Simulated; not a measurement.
Species: Cn18+. Configuration: [Hg] 5f(5/2: 5, 7/2: 7) 6p(1/2: 2, 3/2: 0) (not the ground configuration). Calculated with a radial shooting solver on a logarithmic mesh with Libxc functionals: Dirac Kohn-Sham, relativistic LDA (MacDonald-Vosko exchange, VWN5 correlation), spin-unpolarised, spherical densities, finite nucleus; Fermi nuclear charge, rms radius 6.07 fm (estimated from 0.836 A^(1/3) + 0.57 fm).

Unscreened Slater integrals over Kohn-Sham orbitals (eV). Large and small components are both included. Empty in this configuration: 6p3/2.

| integral | value |
|---|---|
| F0(5f7/2,5f7/2) | 36.455 |
| F2(5f7/2,5f7/2) | 18.844 |
| F4(5f7/2,5f7/2) | 12.707 |
| F6(5f7/2,5f7/2) | 9.5078 |
| F0(5f7/2,5f5/2) | 36.785 |
| F2(5f7/2,5f5/2) | 18.990 |
| F4(5f7/2,5f5/2) | 12.801 |
| G2(5f7/2,5f5/2) | 18.925 |
| G4(5f7/2,5f5/2) | 12.764 |
| G6(5f7/2,5f5/2) | 9.5505 |
| F0(5f7/2,6p1/2) | 30.013 |
| G4(5f7/2,6p1/2) | 6.3164 |
| F0(5f7/2,6s1/2) | 30.879 |
| G3(5f7/2,6s1/2) | 7.8719 |
| F0(5f7/2,6p3/2) | 26.992 |
| F2(5f7/2,6p3/2) | 11.160 |
| G2(5f7/2,6p3/2) | 4.5232 |
| G4(5f7/2,6p3/2) | 3.8817 |
| F0(5f5/2,5f5/2) | 37.127 |
| F2(5f5/2,5f5/2) | 19.156 |
| F4(5f5/2,5f5/2) | 12.914 |
| F0(5f5/2,6p1/2) | 30.166 |
| G2(5f5/2,6p1/2) | 7.6907 |
| F0(5f5/2,6s1/2) | 31.047 |
| G3(5f5/2,6s1/2) | 7.5841 |
| F0(5f5/2,6p3/2) | 27.103 |
| F2(5f5/2,6p3/2) | 11.028 |
| G2(5f5/2,6p3/2) | 4.2989 |
| G4(5f5/2,6p3/2) | 3.7234 |
| F0(6p1/2,6p1/2) | 26.833 |
| F0(6p1/2,6s1/2) | 27.370 |
| G1(6p1/2,6s1/2) | 19.140 |
| F0(6p1/2,6p3/2) | 24.774 |
| G2(6p1/2,6p3/2) | 11.683 |
| F0(6s1/2,6s1/2) | 27.954 |
| F0(6s1/2,6p3/2) | 25.150 |
| G1(6s1/2,6p3/2) | 13.932 |
| F0(6p3/2,6p3/2) | 23.296 |
| F2(6p3/2,6p3/2) | 12.851 |

Timing: the calculation behind this took 0.38 s of wall time on one thread (processor not recorded).
